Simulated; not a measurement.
Reactions of CH4BClOS (`COB(S)Cl`).

Computed with an electronic-structure code on PBE0-D4/def2-TZVP structures; ΔE is electronic, products minus reactants. CCSD(T)/CBS adds triple-zeta CCSD(T) − MP2 to the extrapolated MP2 energy (def2 sets, frozen cores). This one scheme is used for every species. Functionals use def2-TZVPP. B3LYP here is the variant with VWN-RPA as its local correlation; programs differ in this. def2 core potentials past Kr. For Ga, In, Se, Sn, Ti, Zr outer-core shells are correlated without core-valence functions, which leaves a few kJ/mol of doubt a bond. Scalar relativity is left out up to krypton. One conformer a species, not always the lowest.

| reaction | B3LYP-D4 (kJ/mol) | PBE-D4 (kJ/mol) | ωB97M-V (kJ/mol) | MP2/CBS(def2) (kJ/mol) |
| --- | --- | --- | --- | --- |
| `COB(S)Cl` + `C=C(F)B[SiH3]` → `C=C(F)B(S)Cl` + `COB[SiH3]` | -5 | -9 | -3 | -5 |
| `COB(S)Cl` + `[OH][Zr]([OH])([F])[SeH]` → `COB(O)S` + `[OH][Zr]([F])([Cl])[SeH]` | -68 | -65 | -67 | -65 |
| `COB(S)Cl` + `[SH][SnH2][SeH]` → `COB(S)S` + `[Cl][SnH2][SeH]` | -9 | -8 | -8 | -8 |
| `COB(S)Cl` + `CC#CCC` → `CCB(S)Cl` + `CC#COC` | 188 | 177 | 190 | 198 |
| `COB(S)Cl` + `[F][Ti]([F])([SH])[Cl]` → `COB(F)S` + `[F][Ti]([SH])([Cl])[Cl]` | -32 | -23 | -27 | -41 |
| `COB(S)Cl` + `NB(O)Cl` → `NB(S)Cl` + `COB(O)Cl` | 2 | 3 | 2 | 2 |
| `COB(S)Cl` + `CC[SiH2][SnH3]` → `COB(C)S` + `ClC[SiH2][SnH3]` | 97 | 96 | 97 | 102 |
| `COB(S)Cl` + `C[O][In]([SH])[O]C(C)C` → `CC(C)OB(S)Cl` + `C[O][In]([SH])[O]C` | 7 | 8 | 8 | 10 |
| `COB(S)Cl` + `C[O][Ga]([SH])[SH]` → `COB(Cl)OC` + `[SH][Ga]([SH])[SH]` | -101 | -93 | -102 | -96 |

(1) Give the CCSD(T)/CBS values in the same order. (Best estimate.)

Largest T1 diagnostic: 0.026, for `[F][Ti]([SH])([Cl])[Cl]`, so its coupled-cluster energy is less sure.

Answers

(1) Computed: -4, -67, -9, 194, -36, 2, 97, 10, -99 kJ/mol.

Wall-clock times of runs on species here (6 to 19 atoms): PBE-D4/def2-TZVPP single point (28 runs), 1 to 7.5 s each on 2 to 4 threads, plus one NVIDIA H100 GPU for 4 of the runs; PBE0-D4/def2-TZVP vibrational analysis (16 runs), 52 s to 4.1 min each on 2 to 4 threads, plus one NVIDIA H100 GPU for one of the runs. They ran on various AMD EPYC, Arm Neoverse and Intel Xeon processors (where recorded). Some hosts and some GPUs were shared, so the times are rough. The program was a development build.
